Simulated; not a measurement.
Reactions of `CCC(C)O`.

Program: an electronic-structure code. Geometries: PBE0-D4/def2-TZVP. ΔE: electronic, gas phase. CCSD(T)/CBS adds triple-zeta CCSD(T) − MP2 to the extrapolated MP2 energy (def2 sets, frozen cores). This one scheme is used for every species. Functionals use def2-TZVPP. For Se, Ti outer-core shells are correlated without core-valence functions, which leaves a few kJ/mol of doubt a bond. Scalar relativity is left out up to krypton. Each species was taken in one conformer, which may not be the lowest. Close contacts that the SMILES don't draw, and that count in the energies: O···B 1.67 Å in `BC(O)CC`.

| reaction | CCSD/CBS(def2) (kJ/mol) | ωB97X-V (kJ/mol) | PBE0-D4 (kJ/mol) |
| --- | --- | --- | --- |
| `CCC(C)O` + BH₃ → `BC(O)CC` + CH₄ | -40 | -47 | -57 |
| `CCC(C)O` + `[OH][Ti]([F])([F])[SeH]` → `C[O][Ti]([F])([F])[SeH]` + `CCCO` | 52 | 49 | 49 |
| `CCC(C)O` + `F[SiH]` → `CC[Si]F` + `CCO` | -28 | -29 | -34 |
| `CCC(C)O` + `CCC` → `CCC(C)C(C)C` + H₂O | -32 | -23 | -26 |
| `CCC(C)O` + H₂O → `CC(O)CO` + CH₄ | 33 | 23 | 27 |
| `CCC(C)O` + `C=N` → `C=NC(C)O` + `CC` | -2 | -6 | -9 |
| `CCC(C)O` + `CC(C)(C)O` → `CCC(C)OC(C)(C)C` + H₂O | -1 | -1 | 0 |
| `CCC(C)O` + `CCC` → `CCCC(C)O` + `CC` | 2 | 2 | 2 |
| `CCC(C)O` + H₂O → `CCC(O)O` + CH₄ | 4 | -7 | -4 |
| `CCC(C)O` + `N=C=CO` → `CCN=C=CO` + `CCO` | 28 | 26 | 24 |

(1) Give the CCSD(T)/CBS values in the same order. (An estimate is asked.)

Largest T1 diagnostic: 0.023, for `[OH][Ti]([F])([F])[SeH]`.

Answers

(1) Computed: -46, 51, -28, -36, 33, -3, -5, 2, 5, 28 kJ/mol.

Wall times of runs on species here (3 to 27 atoms): PBE0-D4/def2-TZVPP single point (23 runs), 0.2 to 12 s each on 2 to 4 threads, plus one NVIDIA H100 GPU for 4 of the runs; PBE0-D4/def2-TZVP vibrational analysis (13 runs), 0.8 s to 2.5 min each on 2 to 4 threads. They ran on various AMD EPYC, Arm Neoverse and Intel Xeon processors (where recorded). Some hosts and some GPUs were shared, so the times are rough. The program was a development build.
